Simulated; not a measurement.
Nudged elastic band run: CaC$_{32}$

input.yaml

```yaml
crystal:
  lattice:
    - [9.864, 0.0, 0.0]
    - [-4.932, 8.542475, 0.0]
    - [0.0, 0.0, 13.0]
  atoms:
    - { symbol: C, position: [-0.00278046, -0.00145031, 0.07810664] }
    - { symbol: C, position: [0.16316533, 0.08152236, 0.07426844] }
    - { symbol: C, position: [-0.00275622, 0.24879136, 0.07866216] }
    - { symbol: C, position: [0.16422983, 0.33250356, 0.07812529] }
    - { symbol: C, position: [-0.0021741, 0.49885015, 0.07926284] }
    - { symbol: C, position: [0.16410852, 0.58199025, 0.07915527] }
    - { symbol: C, position: [-0.00275542, 0.74833059, 0.07866206] }
    - { symbol: C, position: [0.16422999, 0.83160099, 0.07812935] }
    - { symbol: C, position: [0.24718237, -0.0025061, 0.07428154] }
    - { symbol: C, position: [0.41522626, 0.08152521, 0.07429107] }
    - { symbol: C, position: [0.24718137, 0.24956401, 0.07427954] }
    - { symbol: C, position: [0.41522372, 0.33357344, 0.07428625] }
    - { symbol: C, position: [0.24796371, 0.4994959, 0.0786827] }
    - { symbol: C, position: [0.41441709, 0.58273089, 0.07862146] }
    - { symbol: C, position: [0.24796525, 0.74834408, 0.07868617] }
    - { symbol: C, position: [0.41441659, 0.83156175, 0.07862369] }
    - { symbol: C, position: [0.49817232, -0.00137557, 0.07806539] }
    - { symbol: C, position: [0.66512775, 0.08233043, 0.07860289] }
    - { symbol: C, position: [0.49923602, 0.24955631, 0.07430873] }
    - { symbol: C, position: [0.66511625, 0.33249645, 0.07805231] }
    - { symbol: C, position: [0.49817214, 0.49942482, 0.07806174] }
    - { symbol: C, position: [0.66512717, 0.58267236, 0.07859819] }
    - { symbol: C, position: [0.49823354, 0.74905466, 0.07910482] }
    - { symbol: C, position: [0.66450154, 0.83218785, 0.07920679] }
    - { symbol: C, position: [0.74762229, -0.00155339, 0.07911055] }
    - { symbol: C, position: [0.91397095, 0.0822838, 0.07866599] }
    - { symbol: C, position: [0.74837042, 0.24874639, 0.07860347] }
    - { symbol: C, position: [0.91473057, 0.33260981, 0.07914262] }
    - { symbol: C, position: [0.74837055, 0.49950066, 0.07859999] }
    - { symbol: C, position: [0.9147294, 0.58199498, 0.07914132] }
    - { symbol: C, position: [0.74762143, 0.74905268, 0.07910905] }
    - { symbol: C, position: [0.91397385, 0.83156538, 0.07866397] }
    - { symbol: Ca, position: [0.33071769, 0.16531045, 0.23576152] }
basis:
  ecutwfc: 420.0
kpoints:
  mp_grid: { grid: [2, 2, 1] }
hamiltonian:
  xc: pbesol
scf:
  occupations: { method: gaussian, width: 0.05 }
  lower_state_search: "off"
neb:
  images: 5
  f_tol: 0.05
  initial_path: idpp
  max_iterations: 38
  final_atoms:
    - { symbol: C, position: [-0.00237858, -0.00094733, 0.07910905] }
    - { symbol: C, position: [0.16397384, 0.08156537, 0.07866397] }
    - { symbol: C, position: [-0.00237772, 0.2484466, 0.07911055] }
    - { symbol: C, position: [0.16397094, 0.33228379, 0.07866599] }
    - { symbol: C, position: [-0.00162959, 0.49874638, 0.07860347] }
    - { symbol: C, position: [0.16473056, 0.5826098, 0.07914262] }
    - { symbol: C, position: [-0.00162946, 0.74950065, 0.07859999] }
    - { symbol: C, position: [0.16472939, 0.83199497, 0.07914132] }
    - { symbol: C, position: [0.24724457, -0.00166942, 0.07866206] }
    - { symbol: C, position: [0.41422998, 0.08160098, 0.07812935] }
    - { symbol: C, position: [0.24721953, 0.24854968, 0.07810664] }
    - { symbol: C, position: [0.41316532, 0.33152235, 0.07426844] }
    - { symbol: C, position: [0.24724377, 0.49879135, 0.07866216] }
    - { symbol: C, position: [0.41422982, 0.58250355, 0.07812529] }
    - { symbol: C, position: [0.24782589, 0.74885014, 0.07926284] }
    - { symbol: C, position: [0.41410851, 0.83199024, 0.07915527] }
    - { symbol: C, position: [0.49796524, -0.00165593, 0.07868617] }
    - { symbol: C, position: [0.66441658, 0.08156174, 0.07862369] }
    - { symbol: C, position: [0.49718236, 0.24749389, 0.07428154] }
    - { symbol: C, position: [0.66522625, 0.3315252, 0.07429107] }
    - { symbol: C, position: [0.49718136, 0.499564, 0.07427954] }
    - { symbol: C, position: [0.66522371, 0.58357343, 0.07428625] }
    - { symbol: C, position: [0.4979637, 0.74949589, 0.0786827] }
    - { symbol: C, position: [0.66441708, 0.83273088, 0.07862146] }
    - { symbol: C, position: [0.74823353, -0.00094535, 0.07910482] }
    - { symbol: C, position: [0.91450153, 0.08218784, 0.07920679] }
    - { symbol: C, position: [0.74817231, 0.24862442, 0.07806539] }
    - { symbol: C, position: [0.91512774, 0.33233042, 0.07860289] }
    - { symbol: C, position: [0.74923601, 0.4995563, 0.07430873] }
    - { symbol: C, position: [0.91511624, 0.58249644, 0.07805231] }
    - { symbol: C, position: [0.74817213, 0.74942481, 0.07806174] }
    - { symbol: C, position: [0.91512716, 0.83267235, 0.07859819] }
    - { symbol: Ca, position: [0.58071768, 0.41531044, 0.23576152] }
  order_check: true
```

Command:

```bash
$ dft run input.yaml --threads 2 --pin off --max-ram 5120MiB --backend cpu --events-out ev --progress --plain --runs-dir out
```

Output, in part (warnings, iteration lines):

```
NEB end point (image 0): max|allowed force component| = 2.309e-2 eV/Å (the criterion of neb.relax_end_points is 1.000e-2)
NEB end point (image 6): max|allowed force component| = 2.308e-2 eV/Å (the criterion of neb.relax_end_points is 1.000e-2)
NEB iter   1: max|band force component| = 5.785e-1 eV/Å  barrier→ = 0.1804 eV  barrier← = 0.1804 eV  Δτ_max = 0.1283 Å  (90 SCF iters)
NEB iter   2: max|band force component| = 3.179e-1 eV/Å  barrier→ = 0.1130 eV  barrier← = 0.1130 eV  CI = image 3  Δτ_max = 0.1721 Å  (54 SCF iters)
NEB iter   3: max|band force component| = 1.698e-1 eV/Å  barrier→ = 0.0944 eV  barrier← = 0.0944 eV  CI = image 3  Δτ_max = 0.0503 Å  (47 SCF iters)
NEB iter   4: max|band force component| = 7.727e-2 eV/Å  barrier→ = 0.0877 eV  barrier← = 0.0877 eV  CI = image 3  Δτ_max = 0.1998 Å  (42 SCF iters)
NEB iter   5: max|band force component| = 9.877e-2 eV/Å  barrier→ = 0.0839 eV  barrier← = 0.0839 eV  CI = image 4  Δτ_max = 0.0994 Å  (45 SCF iters)
NEB iter   6: max|band force component| = 5.244e-2 eV/Å  barrier→ = 0.0840 eV  barrier← = 0.0840 eV  CI = image 4  Δτ_max = 0.0195 Å  (42 SCF iters)
NEB iter   7: max|band force component| = 1.831e-2 eV/Å  barrier→ = 0.0839 eV  barrier← = 0.0839 eV  CI = image 4  CI's point: of a kind that is not told: the force calls were inconclusive, a negative curvature could not be distinguished from the path's own, the only one lies far off the path, or fixed occupations may fill a level only in part  Δτ_max = 0.0000 Å  (342 SCF iters)
```

It converged. By the program's own check the climbing image is of a kind that is not told: the force calls were inconclusive, a negative curvature could not be distinguished from the path's own, the only one lies far off the path, or fixed occupations may fill a level only in part (lowest curvatures found: -0.15 and 0.27 eV/Å²). Limits of this set-up: coarse k mesh, slab without dipole correction.

Final band (atoms are numbered from 1 in the order of the input):

```json
{"image": "0", "path coordinate (Å)": "0.00", "energy (eV)": "0.000", "C2–Ca33 (Å)": "2.54", "C9–Ca33 (Å)": "2.54", "C10–Ca33 (Å)": "2.54"}
{"image": "1", "path coordinate (Å)": "0.46", "energy (eV)": "0.038", "C2–Ca33 (Å)": "2.80", "C9–Ca33 (Å)": "2.70", "C10–Ca33 (Å)": "2.51"}
{"image": "2", "path coordinate (Å)": "0.93", "energy (eV)": "0.082", "C2–Ca33 (Å)": "3.18", "C9–Ca33 (Å)": "2.96", "C10–Ca33 (Å)": "2.55"}
{"image": "3", "path coordinate (Å)": "1.39", "energy (eV)": "0.081", "C2–Ca33 (Å)": "3.55", "C9–Ca33 (Å)": "3.23", "C10–Ca33 (Å)": "2.60"}
{"image": "4", "path coordinate (Å)": "1.86", "energy (eV)": "0.084", "C2–Ca33 (Å)": "3.75", "C9–Ca33 (Å)": "3.53", "C10–Ca33 (Å)": "2.83"}
{"image": "5", "path coordinate (Å)": "2.38", "energy (eV)": "0.047", "C2–Ca33 (Å)": "4.00", "C9–Ca33 (Å)": "3.90", "C10–Ca33 (Å)": "3.15"}
{"image": "6", "path coordinate (Å)": "2.91", "energy (eV)": "0.000", "C2–Ca33 (Å)": "4.29", "C9–Ca33 (Å)": "4.29", "C10–Ca33 (Å)": "3.51"}
```

Time of the run: 17 min on 2 threads of Arm Neoverse V2, with other jobs on the host, peak memory 3.2 GiB.
